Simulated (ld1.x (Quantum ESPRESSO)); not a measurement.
## LDA (PZ) PAW dataset for lawrencium, fully relativistic all-electron reference.

Input for ld1.x (Quantum ESPRESSO) 7.5:

```
&input
   title='Lr', zed=103., rel=2, dft='PZ', iswitch=3,
   config='[Rn] 5f14 6d0 7s2 7p1', rel_dist='average',
   nld=7, rlderiv=3.80, eminld=-7.0, emaxld=5.0, deld=0.02
 /
 &inputp
   pseudotype=3, lpaw=.true., tm=.true., lloc=-1, rcloc=1.40,
   nlcc=.true., new_core_ps=.true., rcore=0.30,
   which_augfun='BESSEL', rmatch_augfun=0.30,
   file_pseudopw='Lr.UPF', file_wfcaegen='ae.wfc', file_wfcncgen='nc.wfc', file_beta='beta', file_chi='chi', file_wfcusgen='us.wfc'
 /
8
6S  1  0   2.00   0.00  1.50  1.55  0.0
7S  2  0   2.00   0.00  1.50  1.55  0.0
6P  2  1   6.00   0.00  1.95  2.25  0.0
7P  3  1   1.00   0.00  1.95  2.25  0.0
6D  3  2   0.00   0.00  2.85  3.50  0.0
6D  3  2   0.00   3.00  2.85  3.50  0.0
5F  4  3  14.00   0.00  0.30  0.35  0.0
5F  4  3   0.00   2.75  0.30  0.35  0.0
 &test
   configts(1)='5f14 6s2 6p6 6d0 7s2 7p1'
 /
```

Command:

```bash
ld1.x < Lr.in > Lr.out
```

Output (shortened: banner, matrices, multipoles, cross overlaps and the repeated all-electron block are left out):

```
[... start of the log left out ...]

     Wfc 7P LC norm =  0.99998191 SC norm =  0.00001589 missing  0.00000220
     Speed at rcutus      0.154 a.u.,  v/c =  0.001127,  (v/c)^2 =  0.00000127

     Wfc 6D LC norm =  0.99991606 SC norm =  0.00008393 missing  0.00000002
     Speed at rcutus      0.287 a.u.,  v/c =  0.002091,  (v/c)^2 =  0.00000437

     Wfc 6D LC norm =  0.99993157 SC norm =  0.00006660 missing  0.00000183
     Speed at rcutus      0.325 a.u.,  v/c =  0.002369,  (v/c)^2 =  0.00000561

     Wfc 5F LC norm =  0.99936188 SC norm =  0.00063812 missing  0.00000000
     Speed at rcutus      0.058 a.u.,  v/c =  0.000420,  (v/c)^2 =  0.00000018

     Wfc 5F LC norm =  0.99939737 SC norm =  0.00060262 missing  0.00000001
     Speed at rcutus      0.451 a.u.,  v/c =  0.003289,  (v/c)^2 =  0.00001082
      Wfc-us  6S rcutus= 1.553  Estimated cut-off energy=    21.85 Ry
      Wfc-us  7S rcutus= 1.553  Estimated cut-off energy=    39.36 Ry
      Wfc-us  6P rcutus= 2.260  Estimated cut-off energy=    17.18 Ry
      Wfc-us  6P rcutus= 2.260  Estimated cut-off energy=    16.47 Ry
      Wfc-us  7P rcutus= 2.260  Estimated cut-off energy=    32.02 Ry
      Wfc-us  7P rcutus= 2.260  Estimated cut-off energy=    29.19 Ry
      Wfc-us  6D rcutus= 3.457  Estimated cut-off energy=     9.76 Ry
      Wfc-us  6D rcutus= 3.457  Estimated cut-off energy=     9.67 Ry
      Wfc-us  6D rcutus= 3.457  Estimated cut-off energy=    11.83 Ry
      Wfc-us  6D rcutus= 3.457  Estimated cut-off energy=    11.43 Ry
      Wfc-us  5F rcutus= 0.347  Estimated cut-off energy=  1798.43 Ry
      Wfc-us  5F rcutus= 0.347  Estimated cut-off energy=  1738.59 Ry
      Wfc-us  5F rcutus= 0.347  Estimated cut-off energy=  1865.73 Ry
      l=   3 integral=    0.000003486 r(ikk)     1.495964294

 %%%%%%%%%%%%%%%%%%%%%%%%%%%%%%%%%%%%%%%%%%%%%%%%%%%%%%%%%%%%%%%%%%%%%%%%%%%%%%
     Error in routine compute_chi (1):
     chi too large beyond r_c
 %%%%%%%%%%%%%%%%%%%%%%%%%%%%%%%%%%%%%%%%%%%%%%%%%%%%%%%%%%%%%%%%%%%%%%%%%%%%%%

     stopping ...
```

The run stopped because the function χ = (ε − T − V_loc)φ does not vanish beyond the cutoff radius.

The run took about 0.21 s on one core of a shared server CPU.
